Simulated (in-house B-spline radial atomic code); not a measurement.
## Solving the quasi-particle equation for 7s up of Ac2+

Configuration [Rn] 7s1, highest spin, start PBE. Computed with a B-spline radial code for spherical atoms: all electrons, scalar-relativistic (spin-free one-electron X2C), finite nucleus, each spin shell either full or empty, empty states to l = 9 with an (l + 1/2)⁻⁴ tail; G0W0 by contour deformation at full frequency.

Without the two-electron picture change, the correlation of inner shells comes somewhat too large for so heavy an element.

RPA overbinds a lone outer s electron by self-correlation, and G0W0 tends to as well.

At the mean-field level ε = -14.945 eV the matrix elements are Σx = -9.297 eV, v_xc = -7.646 eV and Σc(ε) = -1.989 eV, and the slope of the correlation self-energy is dΣc/dω = -0.5404. The quasi-particle energy solves E = ε + Σx − v_xc + Σc(E).

Q: What does the linearised equation give?

A: Z = 1/(1 − dΣc/dω) = 1/1.5404 = 0.6492. The first-order shift is Σx − v_xc + Σc(ε) = -9.297 − (-7.646) + (-1.989) = -3.640 eV, so E ≈ ε + Z × shift = -14.945 + 0.6492 × (-3.640) = -17.308 eV.

Q: How does that compare with the full solution and with static screening?

A: Solving the equation at full frequency dependence gives E = -18.007 eV, where Σc = -1.411 eV and the weight is 0.911; the linearised value is off by 699 meV. Leaving Z out would give -18.585 eV. Static COHSEX puts -3.588 eV in place of Σc and gives -20.184 eV, 2.18 eV deeper.

Time and hardware: the run behind this took 19 s on one thread of Intel Xeon Platinum 8259CL (Skylake/Cascade Lake). The host was shared, so the time is rough.
